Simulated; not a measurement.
Reactions of `[OH][Ga]([OH])[Cl]`.

Gas-phase electronic energies from the program, PBE0-D4/def2-TZVP geometries. CCSD(T)/CBS adds triple-zeta CCSD(T) − MP2 to the extrapolated MP2 energy (def2 sets, frozen cores). This one scheme is used for every species. DFT in def2-TZVPP. B3LYP here is the variant with VWN-RPA as its local correlation; programs differ in this. Elements past krypton have def2 core potentials. For Ga, In outer-core shells are correlated without core-valence functions, which leaves a few kJ/mol of doubt a bond. Scalar relativity is left out up to krypton. Each species was taken in one conformer, which may not be the lowest.

```
                                                                                 reaction  B3LYP-D4 (eV)  HF/CBS(def2) (eV)  CCSD(T)/CBS(def2) (eV)
`[OH][Ga]([OH])[Cl]` + `[OH][In]([SH])[Cl]` → `[OH][Ga]([Cl])[Cl]` + `[OH][In]([OH])[SH]`           0.36               0.45                    0.35
                                `[OH][Ga]([OH])[Cl]` + CH₃OH → `C[O][Ga]([OH])[OH]` + HCl           0.66               0.77                    0.64
                      `[OH][Ga]([OH])[Cl]` + fluoromethane → `[OH][Ga]([OH])[CH2]F` + HCl           1.40               1.71                    1.39
          `[OH][Ga]([OH])[Cl]` + `N#[C][GaH][F]` → `[OH][Ga]([OH])[F]` + `N#[C][GaH][Cl]`           0.04               0.03                    0.03
```

Largest T1 diagnostic: 0.016, for `[OH][In]([OH])[SH]`.

Wall times of runs on species here (2 to 10 atoms): PBE0-D4/def2-TZVPP single point (12 runs), 0.2 to 6 s each; PBE0-D4/def2-TZVP vibrational analysis (9 runs), 1.5 s to 2.8 min each. They ran on 2 to 4 threads of AMD EPYC 7R13 or Arm Neoverse V2 (where recorded). Some hosts were shared, so the times are rough. The program was a development build.
